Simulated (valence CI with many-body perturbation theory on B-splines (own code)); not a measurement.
## Forbidden lines of Ds69+

Computed by relativistic CI+MBPT: five valence electrons over a frozen Dirac-Fock core [Kr], a basis of 7 s, 7 p, 8 d, 6 f, 4 g, 1 h functions for each j, with the one-electron correlation potential Σ1, the two-electron term Σ2, the three-electron term Σ3, Breit, model QED; selected CI, second order for the rest (own B-spline code, finite nucleus).

The last digits are not significant, and no measured levels were compared; by estimate large intervals hold to a few tenths of a per cent, small ones and those within an open d or f shell to about a per cent. The list stops below the first excitations out of the core. Only levels of the ground parity were solved; by the run's estimate the other parity begins above the list, which can be wrong where configurations are misplaced.

Lines 1 to 14 of 14 in falling wavelength, among levels below 247.12 eV, chosen from the decays that carry over 1 % of a level's rate. Wavelengths and rates use the calculated energies. Electric multipoles are in the length gauge, E1 and E2 with the static RPA response of the core. S is in atomic units (e²a₀⁴ for E2 and M2, e²a₀⁶ for E3), for M1 in squared Bohr magnetons. Weak lines are less certain than strong ones. Lines between different terms over intervals too small for the method are left out, as are lines whose strength nearly cancels. The highest levels of a list are the least certain.

Levels are named by their leading jj configuration (3d3/2^4 stands for four electrons in 3d with j = 3/2), which in mixed levels can hold well under half, so a name can repeat and another be missing. Letters in brackets count levels of one name in rising energy.

| λ vac (nm) | Upper | Lower | Type | A (s⁻¹) | S (a.u.) |
| --- | --- | --- | --- | --- | --- |
| 893.2 | (4d3/2^3 4d5/2^2) J=11/2 | (4d3/2^3 4d5/2^2) J=7/2 [a] | E2 | 1.16e-07 | 7.09e-05 |
| 242.4 | (4d3/2^3 4d5/2^2) J=9/2 | (4d3/2^3 4d5/2^2) J=7/2 [a] | M1 | 5.13e+02 | 2.71e+00 |
| 121.3 | (4d3/2^3 4d5/2^2) J=1/2 | (4d3/2^3 4d5/2^2) J=3/2 [a] | M1 | 8.21e+03 | 1.09e+00 |
| 80.45 | (4d3/2^3 4d5/2^2) J=5/2 [b] | (4d3/2^3 4d5/2^2) J=5/2 [a] | M1 | 9.38e+03 | 1.09e+00 |
| 9.254 | (4d3/2^3 4d5/2^2) J=5/2 [a] | (4d3/2^4 4d5/2) J=5/2 | M1 | 3.51e+07 | 6.18e+00 |
| 8.765 | (4d3/2^3 4d5/2^2) J=7/2 [a] | (4d3/2^4 4d5/2) J=5/2 | M1 | 1.50e+07 | 2.99e+00 |
| 8.680 | (4d3/2^3 4d5/2^2) J=3/2 [a] | (4d3/2^4 4d5/2) J=5/2 | M1 | 2.99e+07 | 2.90e+00 |
| 8.460 | (4d3/2^3 4d5/2^2) J=9/2 | (4d3/2^4 4d5/2) J=5/2 | E2 | 3.15e+04 | 1.22e-03 |
| 8.300 | (4d3/2^3 4d5/2^2) J=5/2 [b] | (4d3/2^4 4d5/2) J=5/2 | M1 | 2.60e+05 | 3.31e-02 |
| 8.300 | (4d3/2^3 4d5/2^2) J=5/2 [b] | (4d3/2^4 4d5/2) J=5/2 | E2 | 1.10e+05 | 2.32e-03 |
| 8.160 | (4d3/2^3 4d5/2^2) J=7/2 [b] | (4d3/2^4 4d5/2) J=5/2 | M1 | 5.94e+05 | 9.58e-02 |
| 8.100 | (4d3/2^3 4d5/2^2) J=1/2 | (4d3/2^4 4d5/2) J=5/2 | E2 | 9.30e+04 | 5.79e-04 |
| 7.497 | (4d3/2^3 4d5/2^2) J=3/2 [b] | (4d3/2^4 4d5/2) J=5/2 | M1 | 1.46e+06 | 9.11e-02 |
| 7.497 | (4d3/2^3 4d5/2^2) J=3/2 [b] | (4d3/2^4 4d5/2) J=5/2 | E2 | 6.13e+04 | 5.19e-04 |

The run behind this took 2.2 min of wall time on one thread of Arm Neoverse V1. The host was shared with other jobs.
